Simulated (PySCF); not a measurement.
# How the method moves the HOMO and LUMO of `[PH2][GeH3]`

Compound: GeH5P.
Z-matrix (Å and degrees, PBE0-D3(BJ)/def2-SVP geometry), rows numbered from 1:
```
P 
Ge  1  2.3274
H   1  1.4294  2   93.63
H   1  1.4295  2   93.70  3   -93.40
H   2  1.5386  1  108.08  3   168.74
H   2  1.5389  1  108.04  3   -73.42
H   2  1.5401  1  113.06  3    47.65
```

Basis pcSseg-2 throughout (PySCF), one geometry. Geometry: PBE0-D3(BJ)/def2-SVP; no solvent, vibrations or thermal averaging. The calculation is non-relativistic, for germanium too.

Task: How do the orbital energies, the gap and the dipole change with the method?

Result: 
```
   method                    kind  HOMO (eV)  LUMO (eV)  gap (eV)  μ (D)  SCF cycles
     BLYP                     GGA      -6.34      -0.89      5.45   0.61          12
    B97-D                     GGA      -6.45      -0.88      5.57   0.66          11
      PBE                     GGA      -6.49      -0.94      5.55   0.70          12
     OPBE                     GGA      -6.49      -0.79      5.70   0.79          11
      KT2                     GGA      -6.54      -0.94      5.60   0.66          11
      KT3                     GGA      -6.56      -0.94      5.61   0.66          11
      LDA                     LDA      -6.56      -1.11      5.45   0.76          12
     BP86                     GGA      -6.59      -1.00      5.59   0.68          12
    B97-2           global hybrid      -7.34      -0.13      7.21   0.72          10
    B3LYP           global hybrid      -7.36      -0.38      6.98   0.65          10
     PBE0           global hybrid      -7.57      -0.11      7.47   0.74           9
 mPW1PW91           global hybrid      -7.60      -0.12      7.48   0.73          10
BHandHLYP           global hybrid      -8.52       0.67      9.20   0.69          10
CAM-B3LYP  range-separated hybrid      -8.82       0.77      9.59   0.71          10
  wB97X-D  range-separated hybrid      -9.37       1.56     10.93   0.78          11
       HF            Hartree–Fock     -10.02       2.67     12.69   0.76          10
  LC-wPBE  range-separated hybrid     -10.15       1.92     12.07   0.84          12
```

The HOMO spans 3.81 eV, from BLYP down to LC-wPBE, and the gap runs from 5.45 eV (BLYP) to 12.69 eV (HF). Over the methods BLYP (0 %), B97-D (0 %), PBE (0 %), OPBE (0 %), KT2 (0 %), KT3 (0 %), LDA (0 %), BP86 (0 %), B97-2 (21 %), B3LYP (20 %), PBE0 (25 %), mPW1PW91 (25 %), BHandHLYP (50 %), HF (100 %), a straight line through the gap against the share of exact exchange rises by 0.72 eV for each 10 % (correlation coefficient 0.999). The dipole ranges from 0.61 D (BLYP) to 0.84 D (LC-wPBE). This basis has no diffuse functions.

Time and hardware: 17 timed runs behind this (inputs of 7 atoms) needed 6.5 to 19 s of wall time each (median 14 s), on one thread of Arm Neoverse V1. Among them: HF/pcSseg-2 NMR shielding, 6.5 s; B97-2/pcSseg-2 NMR shielding, 9.7 s; LDA/pcSseg-2 NMR shielding, 12 s; CAM-B3LYP/pcSseg-2 NMR shielding, 14 s; BLYP/pcSseg-2 NMR shielding, 14 s; LC-wPBE/pcSseg-2 NMR shielding, 19 s. Each time covers all that its run computed. The hosts were shared, so the times are rough.
